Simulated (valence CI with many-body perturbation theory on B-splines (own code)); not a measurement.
# Bh67+: magnetic and hyperfine properties of the levels

Computed by relativistic CI+MBPT: four valence electrons over a frozen Dirac-Fock core [Kr], radial functions for each j: 7 s, 7 p, 8 d, 6 f, 4 g, 1 h, with the one-electron correlation potential Σ1 (screened to all orders), the two-electron term Σ2, the three-electron term Σ3, Breit, model QED; selected single and double excitations, second order for the rest, scaled by the run's own slope (own B-spline code, finite nucleus).

The last digits are not significant, and no measured levels were compared; by estimate large intervals hold to a few tenths of a per cent, small ones and those within an open d or f shell to about a per cent. Excitations out of the core, of the other parity, are not computed and may begin above about 235 eV (a cautious bound); beyond it only levels of the ground parity were kept, without lifetimes.

A/g_I is the dipole constant over the nuclear g factor μ/I (μ in nuclear magnetons, uniformly magnetised nucleus), B/Q the quadrupole constant per barn. Both hold the static response of the core; the bare values leave it out. Large factors of s and p1/2 electrons are usually good to 5 to 10 %; those of open d and f shells near neutrality can be off by tens of per cent, and small factors of p3/2, d and f electrons come from cancelling terms and can be off by a factor of two or in sign, in half-filled shells by more. B is blank for J = 1/2, where it vanishes, and for nearly pure S terms. Energies count from the lowest level. Levels with J = 0 are left out.

Levels are named by their leading jj configuration (3d3/2^4 stands for four electrons in 3d with j = 3/2), which in mixed levels can hold well under half, so a name can repeat and another be missing. Letters in brackets count levels of one name in rising energy.

```
                    Level  E (eV)      g  A/g_I (MHz)  A/g_I bare  B/Q (MHz/b)  B/Q bare
      (4d3/2^3 4d5/2) J=1  119.91  1.490       -19500      -14600        19500     18500
      (4d3/2^3 4d5/2) J=4  128.15  1.045        74300       75200        -4520     -5880
      (4d3/2^3 4d5/2) J=2  130.80  1.162        49600       51600        96700     93500
      (4d3/2^3 4d5/2) J=3  132.61  1.082        67100       68300        75300     72400
(4d3/2^2 4d5/2^2) J=2 [a]  245.08  1.356         4890        8360        39400     38000
(4d3/2^2 4d5/2^2) J=4 [a]  248.01  1.125        57700       59400       -40500    -40100
(4d3/2^2 4d5/2^2) J=3 [a]  249.05  1.195        41800       44000        14600     13900
    (4d3/2^2 4d5/2^2) J=5  251.50  1.080        65600       66800        62100     59400
    (4d3/2^2 4d5/2^2) J=6  253.81  1.059        70900       72000        80900     77400
    (4d3/2^2 4d5/2^2) J=1  255.20  1.011        83600       84300        16800     16000
(4d3/2^2 4d5/2^2) J=3 [b]  256.40  1.030        78800       79600        10400     10000
(4d3/2^2 4d5/2^2) J=4 [b]  257.64  1.030        76100       76900        -8880     -7970
(4d3/2^2 4d5/2^2) J=2 [b]  258.64  1.059        70700       71700        46100     44500
(4d3/2^2 4d5/2^2) J=2 [c]  266.84  0.947        96200       96300       -14600    -14400
(4d3/2^2 4d5/2^2) J=4 [c]  270.12  1.163        49600       51500       119000    115000
(4d3/2^2 4d5/2^2) J=2 [d]  279.18  1.069        70400       71600       -63000    -60500
  (4d3/2 4d5/2^3) J=4 [a]  373.72  1.183        44000       46000       -83900    -81400
  (4d3/2 4d5/2^3) J=3 [a]  374.24  1.243        28400       30900        12700     12800
  (4d3/2 4d5/2^3) J=1 [a]  377.60  1.093        56600       57700        26900     25400
      (4d3/2 4d5/2^3) J=5  379.13  1.130        55700       57400       -52400    -50900
      (4d3/2 4d5/2^3) J=6  379.59  1.085        64400       65600       105000    102000
  (4d3/2 4d5/2^3) J=2 [a]  384.10  1.043        75600       76600        56600     53800
  (4d3/2 4d5/2^3) J=3 [b]  385.39  1.080        65900       67100        15800     16200
  (4d3/2 4d5/2^3) J=1 [b]  394.87  1.363        10300       14100       -55300    -53000
  (4d3/2 4d5/2^3) J=3 [c]  395.20  1.052        71700       72600       101000     96400
  (4d3/2 4d5/2^3) J=4 [b]  395.41  1.049        72200       73100       100000     97000
  (4d3/2 4d5/2^3) J=2 [b]  397.16  1.114        59300       60800      -134000   -129000
```

Cost: the run behind this took 44 s (wall time) on one thread of Intel Xeon at 2.3 GHz. The host was shared, so the time is rough.
